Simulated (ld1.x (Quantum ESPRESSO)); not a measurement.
## Reading a pseudo-wave (Po)

Columns: radius, all-electron u(r) and pseudo u(r) of the 6p shell (level -12.97 eV) of polonium in the configuration [Xe] 4f14 5d10 6s2 6p3; PBE, scalar-relativistic, TM semilocal scheme, ld1.x (Quantum ESPRESSO) 7.5.

```json
{"r (bohr)": "0.100", "all-electron": "-0.1236", "pseudo": "0.0023"}
{"r (bohr)": "0.200", "all-electron": "0.0254", "pseudo": "0.0093"}
{"r (bohr)": "0.300", "all-electron": "0.2149", "pseudo": "0.0207"}
{"r (bohr)": "0.400", "all-electron": "0.1113", "pseudo": "0.0366"}
{"r (bohr)": "0.500", "all-electron": "-0.0980", "pseudo": "0.0568"}
{"r (bohr)": "0.600", "all-electron": "-0.2625", "pseudo": "0.0811"}
{"r (bohr)": "0.700", "all-electron": "-0.3342", "pseudo": "0.1093"}
{"r (bohr)": "0.800", "all-electron": "-0.3195", "pseudo": "0.1414"}
{"r (bohr)": "0.900", "all-electron": "-0.2435", "pseudo": "0.1774"}
{"r (bohr)": "1.000", "all-electron": "-0.1318", "pseudo": "0.2174"}
{"r (bohr)": "1.100", "all-electron": "-0.0050", "pseudo": "0.2616"}
{"r (bohr)": "1.200", "all-electron": "0.1227", "pseudo": "0.3101"}
{"r (bohr)": "1.300", "all-electron": "0.2424", "pseudo": "0.3625"}
{"r (bohr)": "1.400", "all-electron": "0.3493", "pseudo": "0.4181"}
{"r (bohr)": "1.500", "all-electron": "0.4413", "pseudo": "0.4752"}
{"r (bohr)": "1.600", "all-electron": "0.5178", "pseudo": "0.5313"}
{"r (bohr)": "1.700", "all-electron": "0.5794", "pseudo": "0.5833"}
{"r (bohr)": "1.800", "all-electron": "0.6270", "pseudo": "0.6276"}
{"r (bohr)": "1.900", "all-electron": "0.6622", "pseudo": "0.6622"}
{"r (bohr)": "2.000", "all-electron": "0.6863", "pseudo": "0.6863"}
{"r (bohr)": "2.100", "all-electron": "0.7007", "pseudo": "0.7007"}
{"r (bohr)": "2.200", "all-electron": "0.7068", "pseudo": "0.7068"}
{"r (bohr)": "2.300", "all-electron": "0.7059", "pseudo": "0.7059"}
{"r (bohr)": "2.400", "all-electron": "0.6991", "pseudo": "0.6991"}
{"r (bohr)": "2.500", "all-electron": "0.6874", "pseudo": "0.6874"}
{"r (bohr)": "2.600", "all-electron": "0.6717", "pseudo": "0.6717"}
```

How many radial nodes do the two functions have?

The all-electron 6p function has n − l − 1 = 4 (the table is too coarse to show those close to the nucleus); the pseudo-wave has 0, since the states of the same l below it are removed with the core.

At about which radius was the pseudo-wave matched?

2.00 bohr, where the columns begin to agree (steps of 0.10 bohr).

Is the pseudo-wave norm-conserving?

Yes: the TM semilocal scheme keeps the norm inside the radius equal to the all-electron one, which fixes the energy derivative of the logarithmic derivative at the level.

The calculation behind this took 1.4 s on one thread (processor not recorded).
